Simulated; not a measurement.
Consider the cleavage of the B–B bond: `C[B]([GaH2])BF` + H₂Se → `FB[SeH]` + `C[BH][GaH2]`.

Computed with an electronic-structure code on PBE0-D4/def2-TZVP structures; ΔE is electronic, products minus reactants. CCSD(T)/CBS is the MP2 limit (def2-TZVPP, def2-QZVPP) plus CCSD(T) − MP2 in def2-TZVPP, frozen cores. Functionals use def2-TZVPP. B3LYP here is the variant with VWN-RPA as its local correlation; programs differ in this. HSE06 is defined as in plane-wave codes. For Ga, Se outer-core shells are correlated without core-valence functions, which leaves a few kJ/mol of doubt a bond. Scalar relativity is left out up to krypton. One conformer a species, not always the lowest.

```json
{"level": "LDA (SPW92)", "ΔE (kcal/mol)": "-19.0", "difference from CCSD(T)/CBS": "1.6"}
{"level": "revPBE-D4", "ΔE (kcal/mol)": "-18.6", "difference from CCSD(T)/CBS": "2.0"}
{"level": "BLYP-D4", "ΔE (kcal/mol)": "-18.4", "difference from CCSD(T)/CBS": "2.2"}
{"level": "r2SCAN-D4", "ΔE (kcal/mol)": "-20.0", "difference from CCSD(T)/CBS": "0.6"}
{"level": "B97M-V", "ΔE (kcal/mol)": "-18.8", "difference from CCSD(T)/CBS": "1.8"}
{"level": "PBE0-D4", "ΔE (kcal/mol)": "-19.2", "difference from CCSD(T)/CBS": "1.4"}
{"level": "B3LYP-D4", "ΔE (kcal/mol)": "-18.9", "difference from CCSD(T)/CBS": "1.7"}
{"level": "r2SCANh-D4", "ΔE (kcal/mol)": "-20.2", "difference from CCSD(T)/CBS": "0.4"}
{"level": "r2SCAN0-D4", "ΔE (kcal/mol)": "-20.4", "difference from CCSD(T)/CBS": "0.2"}
{"level": "HSE06-D4", "ΔE (kcal/mol)": "-19.2", "difference from CCSD(T)/CBS": "1.4"}
{"level": "CAM-B3LYP-D4", "ΔE (kcal/mol)": "-19.1", "difference from CCSD(T)/CBS": "1.5"}
{"level": "ωB97X-V", "ΔE (kcal/mol)": "-19.5", "difference from CCSD(T)/CBS": "1.1"}
{"level": "ωB97M-V", "ΔE (kcal/mol)": "-20.1", "difference from CCSD(T)/CBS": "0.5"}
{"level": "B2PLYP", "ΔE (kcal/mol)": "-20.5", "difference from CCSD(T)/CBS": "0.1"}
{"level": "PBE-QIDH", "ΔE (kcal/mol)": "-20.9", "difference from CCSD(T)/CBS": "-0.3"}
{"level": "PBE", "ΔE (kcal/mol)": "-19.0", "difference from CCSD(T)/CBS": "1.6"}
{"level": "revPBE", "ΔE (kcal/mol)": "-19.0", "difference from CCSD(T)/CBS": "1.6"}
{"level": "BLYP", "ΔE (kcal/mol)": "-19.0", "difference from CCSD(T)/CBS": "1.6"}
{"level": "r2SCAN", "ΔE (kcal/mol)": "-20.2", "difference from CCSD(T)/CBS": "0.4"}
{"level": "PBE0", "ΔE (kcal/mol)": "-19.6", "difference from CCSD(T)/CBS": "1.0"}
{"level": "B3LYP", "ΔE (kcal/mol)": "-19.5", "difference from CCSD(T)/CBS": "1.1"}
{"level": "r2SCANh", "ΔE (kcal/mol)": "-20.4", "difference from CCSD(T)/CBS": "0.2"}
{"level": "r2SCAN0", "ΔE (kcal/mol)": "-20.6", "difference from CCSD(T)/CBS": "0.0"}
{"level": "HSE06", "ΔE (kcal/mol)": "-19.6", "difference from CCSD(T)/CBS": "1.0"}
{"level": "BHLYP", "ΔE (kcal/mol)": "-20.1", "difference from CCSD(T)/CBS": "0.5"}
{"level": "CAM-B3LYP", "ΔE (kcal/mol)": "-19.6", "difference from CCSD(T)/CBS": "1.0"}
{"level": "RPA@PBE/def2-TZVPP", "ΔE (kcal/mol)": "-20.3", "difference from CCSD(T)/CBS": "0.3"}
{"level": "HF/def2-SVP", "ΔE (kcal/mol)": "-20.8", "difference from CCSD(T)/CBS": "-0.2"}
{"level": "MP2/def2-SVP", "ΔE (kcal/mol)": "-21.7", "difference from CCSD(T)/CBS": "-1.1"}
{"level": "CCSD/def2-SVP", "ΔE (kcal/mol)": "-19.9", "difference from CCSD(T)/CBS": "0.7"}
{"level": "CCSD(T)/def2-SVP", "ΔE (kcal/mol)": "-20.1", "difference from CCSD(T)/CBS": "0.5"}
{"level": "HF/def2-TZVPP", "ΔE (kcal/mol)": "-20.9", "difference from CCSD(T)/CBS": "-0.3"}
{"level": "CCSD/def2-TZVPP", "ΔE (kcal/mol)": "-20.2", "difference from CCSD(T)/CBS": "0.4"}
{"level": "CCSD(T)/def2-TZVPP", "ΔE (kcal/mol)": "-20.4", "difference from CCSD(T)/CBS": "0.2"}
{"level": "HF/def2-QZVPP", "ΔE (kcal/mol)": "-20.8", "difference from CCSD(T)/CBS": "-0.2"}
{"level": "MP2/def2-QZVPP", "ΔE (kcal/mol)": "-22.1", "difference from CCSD(T)/CBS": "-1.5"}
{"level": "SCS-MP2/def2-QZVPP", "ΔE (kcal/mol)": "-21.5", "difference from CCSD(T)/CBS": "-0.9"}
{"level": "HF/CBS(def2)", "ΔE (kcal/mol)": "-20.8", "difference from CCSD(T)/CBS": "-0.2"}
{"level": "MP2/CBS(def2)", "ΔE (kcal/mol)": "-22.2", "difference from CCSD(T)/CBS": "-1.6"}
{"level": "CCSD/CBS(def2)", "ΔE (kcal/mol)": "-20.4", "difference from CCSD(T)/CBS": "0.2"}
{"level": "CCSD(T)/CBS", "ΔE (kcal/mol)": "-20.6", "difference from CCSD(T)/CBS": "0"}
```

Problem. What do rigid-rotor, harmonic-oscillator terms from PBE0-D4/def2-TZVP frequencies (298.15 K, 1 bar) make of the CCSD(T)/CBS value? (Best estimate.)

Solution. The calculation gave: ΔZPE = +1.7 kcal/mol, ΔH = -19.7 kcal/mol, ΔS = 1 J/(mol·K), ΔG = -19.8 kcal/mol.

Largest T1 diagnostic among the species: 0.014.

Leaving LDA and LC-ωPBE aside and taking each functional with its dispersion term where it has one, the values spread over 2.5 kcal/mol, from PBE-QIDH to BLYP-D4. From BLYP to BHLYP (50 % exact exchange), in def2-TZVPP and without D4, ΔE moves by −1.1 kcal/mol.

CCSD(T)/CBS has its own doubt, a few kJ/mol and more with outer-core shells, so smaller differences from it don't rank the levels.

Wall times of runs on species here (3 to 11 atoms): revPBE-D4/def2-TZVPP single point (4 runs), 0.45 to 2.3 s each on 2 to 4 threads; LC-wPBE/def2-TZVPP single point (3 runs), 0.72 to 3.1 s each on 2 to 4 threads; B3LYP-D4/def2-TZVPP single point (4 runs), 0.81 to 5.5 s each on 2 to 4 threads; wB97X-V/def2-TZVPP single point (4 runs), 1.3 to 9 s each on 2 to 4 threads; CCSD(T)/def2-TZVPP single point (4 runs), 1.4 s to 4 min each on 2 to 4 threads, plus one NVIDIA H100 GPU for one of the runs; PBE0-D4/def2-TZVP vibrational analysis (4 runs), 4.5 s to 2.8 min each on 2 to 4 threads. They ran on AMD EPYC 7R13 or Arm Neoverse V2 (where recorded). Some hosts and some GPUs were shared with other jobs. The program was a development build.
